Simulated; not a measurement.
Results of a calculation; reference values are marked as such.
The table gives one normalised radial function P(r) = r R(r) of Sg9+ in [Rn] 5f11 (r in bohr). Level of theory: scalar-relativistic Kohn-Sham, LB94 model potential, spin-polarised, spherical densities, finite nucleus; open shells are filled with parallel spins first (spin-orbit coupling, left out, can overturn this in heavy ions); Fermi nuclear charge, rms radius 5.97 fm (estimated from 0.836 A^(1/3) + 0.57 fm) (a radial shooting solver on a logarithmic mesh with Libxc functionals).

r            P
0.000547    0.0000
0.0007295   0.0000
0.0009653   0.0000
0.001287    0.0000
0.001717    0.0000
0.002272    0.0000
0.00303     0.0000
0.004042    0.0000
0.00539     0.0000
0.007132    0.0001
0.009513    0.0003
0.01269     0.0009
0.01679     0.0025
0.02239     0.0066
0.02986     0.0169
0.03983     0.0408
0.0527      0.0899
0.07029     0.1857
0.09375     0.3414
0.124       0.5325
0.1654      0.6821
0.2207      0.6269
0.2943      0.2387
0.3894     -0.3979
0.5194     -1.0102
0.6927     -1.2436
0.9166     -1.0451
1.222      -0.6295
1.63       -0.2658
2.175      -0.0709
2.877      -0.0108
3.838      -0.0007

Which n and l does it have? It may be an empty orbital.

Answer. n = 5, l = 3: the number of nodes gives n - l - 1 = 1, the rise at small r (about r^(l+1), flatter next to the nucleus through relativity) gives l, and the extent must fit the shell. The curve is that of 5f up; the table hardly tells the two spins apart. 5f up: eigenvalue -179.36 eV, 1 radial node at r = 0.330 bohr, <r> = 0.801 bohr, 90 % of the charge inside 1.21 bohr.

The calculation behind this needed 0.43 s (wall time) on one thread (processor not recorded).
